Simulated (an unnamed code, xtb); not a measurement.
## Relative energy of two isomers of C2H6ClFSi2

We compare X, `F[C@@H]1C[Si@H](Cl)[SiH2]1`, a singlet, with Y, `F[C@@H]1[SiH2]C[Si@@H]1Cl`, a singlet. Both are isolated molecules in the gas phase, relaxed with r2SCAN-D4/def2-SVP.

Question: Estimate which is lower in electronic energy at CCSD(T)/def2-SVP + ΔMP2/def2-TZVPP, and by roughly how much.

Answer: The CCSD(T)/def2-SVP + ΔMP2/def2-TZVPP calculation puts structure Y lower, by 0.422 eV.

Level by level:

| level | geometry | E(Y) − E(X) (eV) | departure from the last row (eV) | job, with rough time for the two |
| --- | --- | --- | --- | --- |
| GFN2-xTB | GFN2-xTB | +0.119 | +0.540 | optimisation |
| HF/STO-3G | GFN2-xTB | −0.291 | +0.131 | single point, 1.2 s |
| r2SCAN-D4/def2-SVP//GFN2-xTB | GFN2-xTB | −0.275 | +0.147 | single point, 7.8 s |
| r2SCAN-D4/def2-SVP | r2SCAN-D4/def2-SVP | −0.332 | +0.090 | optimisation, 1.8 min |
| HF/def2-SVP | r2SCAN-D4/def2-SVP | −0.377 | +0.045 | part of the CCSD(T) run |
| MP2/def2-SVP | r2SCAN-D4/def2-SVP | −0.359 | +0.063 | part of the CCSD(T) run |
| CCSD(T)/def2-SVP | r2SCAN-D4/def2-SVP | −0.291 | +0.130 | single point |
| CCSD(T)/def2-SVP + ΔMP2/def2-TZVPP | r2SCAN-D4/def2-SVP | −0.422 |  | single point, 74 s |

As drawn, Y has 2 C–Si in place of 1 C–C, 1 Si–Si.

GFN2-xTB puts the two in the other order. The largest departure from CCSD(T)/def2-SVP + ΔMP2/def2-TZVPP is that of GFN2-xTB, 0.540 eV. The last row adds to CCSD(T) the change of the MP2 difference between the two basis sets, here −0.130 eV, a large step that makes the value less sure.

With thermal terms from frequencies at re-optimised GFN2-xTB minima (ideal gas, soft modes damped towards free rotors, one conformer each, 298.15 K, 1 atm): the zero-point term adds −0.021 eV; ΔH is −0.443 and ΔG −0.439 eV.

The correlated steps freeze 18 core orbitals. Programs: unnamed code, xtb 6.7.1; the last row on 2 threads of Intel(R) Xeon(R) Processor @ 2.70GHz on a shared host.
